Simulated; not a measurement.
Results of a calculation; reference values are marked as such.
Ionisation ladder of argon, from Ar I to Ar XVIII. Each ion is in the ground configuration listed by NIST, and IE = E(next ion) - E(this ion), with E = 0 for the bare nucleus. Code: a radial shooting solver on a logarithmic mesh with Libxc functionals. Model: scalar-relativistic Kohn-Sham, PBEsol, spin-polarised, spherical densities, finite nucleus; open shells are filled with parallel spins first; Fermi nuclear charge, rms radius 3.4274 fm.

species,configuration,E (hartree),"IE, Delta-SCF (eV)",-e(HOMO) (eV),HOMO,<r> HOMO (bohr),"IE, NIST (eV)",kind,error (eV)
Ar I,[Ar],-528.48332,15.756,10.233,3p,1.66,15.760,exp.,-0.003
Ar II,[Ne] 3s2 3p5,-527.90428,27.652,21.515,3p down,1.56,27.630,exp.,+0.022
Ar III,[Ne] 3s2 3p4,-526.88809,40.457,33.948,3p down,1.48,40.74,semi-emp.,-0.278
Ar IV,[Ne] 3s2 3p3,-525.40131,59.115,51.521,3p up,1.39,59.6,semi-emp.,-0.465
Ar V,[Ne] 3s2 3p2,-523.22889,74.806,66.852,3p up,1.33,74.8,semi-emp.,-0.034
Ar VI,[Ne] 3s2 3p1,-520.47983,90.987,82.858,3p up,1.28,91.29,exp.,-0.303
Ar VII,[Ne] 3s2,-517.13612,123.99,115.95,3s,1.19,124.4,semi-emp.,-0.4
Ar VIII,[Ne] 3s1,-512.57973,143.98,135.75,3s up,1.15,143.46,semi-emp.,+0.5
Ar IX,[Ne],-507.28865,422.93,394.99,2p,0.370,422.6,semi-emp.,+0.3
Ar X,[He] 2s2 2p5,-491.74634,479.99,451.26,2p down,0.359,479.8,semi-emp.,+0.2
Ar XI,[He] 2s2 2p4,-474.10688,537.95,508.99,2p down,0.350,540,semi-emp.,-2.4
Ar XII,[He] 2s2 2p3,-454.33744,620.75,588.28,2p up,0.336,619.0,semi-emp.,+1.8
Ar XIII,[He] 2s2 2p2,-431.52526,686.73,653.58,2p up,0.327,685.5,semi-emp.,+1.2
Ar XIV,[He] 2s2 2p1,-406.28854,753.22,720.07,2p up,0.320,755.1,semi-emp.,-1.9
Ar XV,[He] 2s2,-378.60839,851.31,825.71,2s,0.362,855.5,semi-emp.,-4.2
Ar XVI,[He] 2s1,-347.32344,918.45,892.51,2s up,0.356,918.38,theory,+0.1
Ar XVII,[He],-313.57112,4114.7,4006.2,1s,0.0848,4120.7,theory,-5.9
Ar XVIII,1s1,-162.35756,4418.0,4306.1,1s up,0.0830,4426.2,theory,-8.2

Reference values: NIST Atomic Spectra Database (exp. = measured, semi-emp. = semi-empirical, theory = theoretical value adopted there). Errors are taken from the NIST values before rounding. The ionisation energy per charge of the ion left behind rises most, in proportion, at Ar XVII ([He]), from 57.403 to 242.04 eV. Against the entries that are not theoretical the mean signed error is -0.2 % and the largest -0.8 %. Open shells are spherical and high-spin; term and fine-structure splittings are not resolved.

Cost: 18 timed runs behind this took 0.03 to 0.12 s of wall time each (median 0.08 s), on one thread (processor not recorded).
